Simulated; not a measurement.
# A relaxation, step by step

CH₇BF₂Si, closed shell, HF/def2-SVP. Settings:

```yaml
hamiltonian: {xc: hf}
relax: {f_tol: 0.03, max_steps: 60, escape_saddle: false}
```

Start, the saddle point found with PBE0-D4 in triple zeta (not stationary at another level):

B1  (-0.504, -0.273, -0.541)
C2  (0.824, 0.668, -1.268)
F3  (-0.387, -1.548, -1.001)
F4  (-1.658, 0.400, -0.799)
H5  (0.458, 0.292, 0.066)
Si6  (-0.403, -0.435, 1.667)
H7  (0.397, 0.501, -2.260)
H8  (1.820, 0.228, -1.225)
H9  (0.844, 1.738, -1.062)
H10  (0.782, -1.166, 2.189)
H11  (-1.626, -1.259, 1.837)
H12  (-0.547, 0.853, 2.396)
(Å)

| step | energy less the last (meV) | largest force component (eV/Å) |
| --- | --- | --- |
| 1 | 2921.5 | 0.339 |
| 2 | 2910.7 | 0.207 |
| 3 | 2897.1 | 0.404 |
| 4 | 2834.4 | 0.910 |
| 5 | 2568.4 | 1.867 |
| 6 | 2015.5 | 2.678 |
| 7 | 1531.3 | 2.428 |
| 8 | 924.6 | 1.413 |
| 9 | 529.2 | 1.977 |
| 10 | 240.3 | 0.977 |
| 11 | 129.2 | 0.857 |
| 12 | 86.2 | 0.703 |
| 13 | 39.0 | 0.573 |
| 14 | 23.2 | 0.152 |
| 15 | 17.5 | 0.263 |
| 16 | 8.0 | 0.151 |
| 17 | 4.2 | 0.115 |
| 18 | 2.3 | 0.077 |
| 19 | 0.8 | 0.059 |
| 20 | 0.4 | 0.056 |
| 21 | 0.1 | 0.049 |
| 22 | 0.1 | 0.032 |
| 23 (rejected trial) | 0.2 | 0.061 |
| 24 | 0.0 | 0.006 |

Step 10, positions (Å) and forces (eV/Å):

```json
{"atom": "B1", "x": "-1.039", "y": "-0.662", "z": "-0.151", "Fx": "-0.225", "Fy": "-0.161", "Fz": "0.157"}
{"atom": "C2", "x": "1.199", "y": "0.927", "z": "-1.398", "Fx": "-0.033", "Fy": "-0.120", "Fz": "0.977"}
{"atom": "F3", "x": "-0.626", "y": "-1.646", "z": "-0.902", "Fx": "0.090", "Fy": "-0.314", "Fz": "-0.338"}
{"atom": "F4", "x": "-1.836", "y": "0.207", "z": "-0.710", "Fx": "-0.281", "Fy": "0.254", "Fz": "-0.281"}
{"atom": "H5", "x": "0.739", "y": "0.532", "z": "-0.469", "Fx": "0.661", "Fy": "0.491", "Fz": "-0.560"}
{"atom": "Si6", "x": "-0.657", "y": "-0.618", "z": "1.828", "Fx": "0.211", "Fy": "0.108", "Fz": "0.224"}
{"atom": "H7", "x": "0.582", "y": "0.612", "z": "-2.220", "Fx": "-0.164", "Fy": "-0.059", "Fz": "-0.470"}
{"atom": "H8", "x": "2.203", "y": "0.496", "z": "-1.489", "Fx": "-0.204", "Fy": "0.284", "Fz": "-0.016"}
{"atom": "H9", "x": "1.213", "y": "2.021", "z": "-1.332", "Fx": "0.172", "Fy": "-0.299", "Fz": "-0.073"}
{"atom": "H10", "x": "0.669", "y": "-1.248", "z": "2.118", "Fx": "-0.317", "Fy": "0.085", "Fz": "0.056"}
{"atom": "H11", "x": "-1.779", "y": "-1.413", "z": "2.394", "Fx": "0.134", "Fy": "0.056", "Fz": "0.310"}
{"atom": "H12", "x": "-0.669", "y": "0.792", "z": "2.331", "Fx": "-0.046", "Fy": "-0.325", "Fz": "0.014"}
```

Last step (24):

```
atom    x (Å)    y (Å)    z (Å)
  B1  -1.4451  -0.9406  -0.0361
  C2   1.5715   1.1868  -1.5456
  F3  -1.0402  -1.9294  -0.7948
  F4  -2.2513  -0.0770  -0.6032
  H5   1.5320   1.0545  -0.4640
 Si6  -0.8781  -0.7732   1.9279
  H7   0.7220   0.6885  -2.0122
  H8   2.4968   0.7566  -1.9270
  H9   1.5394   2.2503  -1.7792
 H10   0.4654  -1.3661   2.1251
 H11  -1.8556  -1.5019   2.7743
 H12  -0.8567   0.6513   2.3348
```

Hardware: 8 CPU threads of an AMD EPYC 7R43, shared host. Wall time about 18 s.
